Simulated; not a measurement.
Md II, 100 electrons, occupied as [Rn] 5f14 (not the ground configuration).

All-electron calculation, scalar-relativistic Kohn-Sham, LDA (Slater exchange, Perdew-Wang correlation), spin-polarised, spherical densities, finite nucleus; Fermi nuclear charge, rms radius 5.89 fm (estimated from 0.836 A^(1/3) + 0.57 fm). Program: a radial shooting solver on a logarithmic mesh with Libxc functionals.

Energy parts (eV):
| part | energy |
|---|---|
| total | -968485.54 |
| kinetic | 1189460.23 |
| electron-nucleus | -2499054.47 |
| Hartree | 355919.95 |
| exchange-correlation | -14811.25 |

Orbitals (lengths in bohr, moments of r in powers of bohr; <r^-3> diverges for s and p1/2):
[
 {"orbital": "1s", "occ.": "2", "eigenvalue (eV)": "-146105.9", "<r^2>": "0.0001990", "<r^-3>": "-", "<1/r>": "146.6", "<r>": "0.01181"},
 {"orbital": "2s", "occ.": "2", "eigenvalue (eV)": "-28351.10", "<r^2>": "0.002934", "<r^-3>": "-", "<1/r>": "34.63", "<r>": "0.04953"},
 {"orbital": "2p", "occ.": "6", "eigenvalue (eV)": "-22693.27", "<r^2>": "0.002775", "<r^-3>": "71400", "<1/r>": "27.26", "<r>": "0.04752"},
 {"orbital": "3s", "occ.": "2", "eigenvalue (eV)": "-7363.415", "<r^2>": "0.01885", "<r^-3>": "-", "<1/r>": "12.63", "<r>": "0.1282"},
 {"orbital": "3p", "occ.": "6", "eigenvalue (eV)": "-5825.559", "<r^2>": "0.02107", "<r^-3>": "17970", "<1/r>": "10.60", "<r>": "0.1346"},
 {"orbital": "3d", "occ.": "10", "eigenvalue (eV)": "-4677.029", "<r^2>": "0.01770", "<r^-3>": "1817", "<1/r>": "9.712", "<r>": "0.1231"},
 {"orbital": "4s", "occ.": "2", "eigenvalue (eV)": "-1971.260", "<r^2>": "0.08532", "<r^-3>": "-", "<1/r>": "5.541", "<r>": "0.2750"},
 {"orbital": "4p", "occ.": "6", "eigenvalue (eV)": "-1470.842", "<r^2>": "0.1025", "<r^-3>": "4964", "<1/r>": "4.737", "<r>": "0.3005"},
 {"orbital": "4d", "occ.": "10", "eigenvalue (eV)": "-1033.512", "<r^2>": "0.1107", "<r^-3>": "465.4", "<1/r>": "4.271", "<r>": "0.3104"},
 {"orbital": "4f", "occ.": "14", "eigenvalue (eV)": "-593.6922", "<r^2>": "0.1041", "<r^-3>": "107.7", "<1/r>": "3.932", "<r>": "0.2996"},
 {"orbital": "5s", "occ.": "2", "eigenvalue (eV)": "-454.5173", "<r^2>": "0.3453", "<r^-3>": "-", "<1/r>": "2.577", "<r>": "0.5557"},
 {"orbital": "5p", "occ.": "6", "eigenvalue (eV)": "-292.9210", "<r^2>": "0.4485", "<r^-3>": "1300", "<1/r>": "2.180", "<r>": "0.6320"},
 {"orbital": "5d", "occ.": "10", "eigenvalue (eV)": "-142.4065", "<r^2>": "0.6062", "<r^-3>": "102.2", "<1/r>": "1.829", "<r>": "0.7303"},
 {"orbital": "5f", "occ.": "14", "eigenvalue (eV)": "-7.2312", "<r^2>": "1.689", "<r^-3>": "11.62", "<1/r>": "1.210", "<r>": "1.142"},
 {"orbital": "6s", "occ.": "2", "eigenvalue (eV)": "-63.9792", "<r^2>": "1.719", "<r^-3>": "-", "<1/r>": "1.073", "<r>": "1.239"},
 {"orbital": "6p", "occ.": "6", "eigenvalue (eV)": "-28.3996", "<r^2>": "2.977", "<r^-3>": "175.9", "<1/r>": "0.7982", "<r>": "1.619"}
]

The highest occupied level is 5f at -7.231 eV. Summed over all electrons, <r^2> = 58.10 bohr^2, which gives a Langevin (diamagnetic) susceptibility term of -46 x 10^-6 cm^3/mol. The electron density at the nucleus is 1.489e+07 e/bohr^3 (large components only).

Timing: the run behind this took 0.46 s on one thread (processor not recorded).
